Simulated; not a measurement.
Reactions of C5H8O2, SMILES `CC1CCC(=O)O1`.

Program: an electronic-structure code. Geometries: PBE0-D4/def2-TZVP. ΔE: electronic, gas phase. CCSD(T)/CBS adds triple-zeta CCSD(T) − MP2 to the extrapolated MP2 energy (def2 sets, frozen cores). This one scheme is used for every species, atoms too. Functionals use def2-TZVPP. No spin–orbit coupling; open shells (•) take unrestricted orbitals. Spin–orbit coupling would lower the free atoms: a little for C, O. One conformer a species, not always the lowest.

```
                                                            reaction  PBE0-D4 (kJ/mol)  HF/CBS(def2) (kJ/mol)  CCSD(T)/CBS(def2) (kJ/mol)
             `CC1CCC(=O)O1` + `OC1=NCN1` → `CN1CN=C1O` + `O=C1CCCO1`                33                     29                          36
                                      `CC1CCC(=O)O1` → `C=CCOC(C)=O`                98                     65                          82
                                     `CC1CCC(=O)O1` → `CC1(C)COC1=O`                67                     76                          65
                                    `CC1CCC(=O)O1` → `C/C=C/C(=O)OC`                83                     54                          73
                                    `CC1CCC(=O)O1` → `C=C(CC)C(=O)O`                47                     31                          33
                    `CC1CCC(=O)O1` → `O=C1CCCO1` + `[CH2]` (triplet)               448                    301                         453
                                     `CC1CCC(=O)O1` → `COC(=O)C1CC1`               104                     99                         107
`CC1CCC(=O)O1` + `[OH][AlH][CH2]F` → `C[O][AlH][CH2]F` + `O=C1CCCO1`                73                     61                          79
                             `CC1CCC(=O)O1` + H₂ → `O=C1CCCO1` + CH₄               -54                    -73                         -50
                                 `CC1CCC(=O)O1` → 5 C• + 8 H• + 2 O•              6553                   4704                        6480
```

Largest T1 diagnostic: 0.014, for `C/C=C/C(=O)OC`.

Wall-clock times of runs on species here (2 to 15 atoms): PBE0-D4/def2-TZVPP single point (14 runs), 0.05 to 13 s each on 2 to 8 threads, plus one NVIDIA H100 GPU for 5 of the runs; PBE0-D4/def2-TZVP vibrational analysis (11 runs), 0.15 s to 5.1 min each on 2 to 8 threads, plus one NVIDIA H100 GPU for 3 of the runs. They ran on various AMD EPYC and Arm Neoverse processors (where recorded). Some hosts and some GPUs were shared with other jobs. The program was a development build.
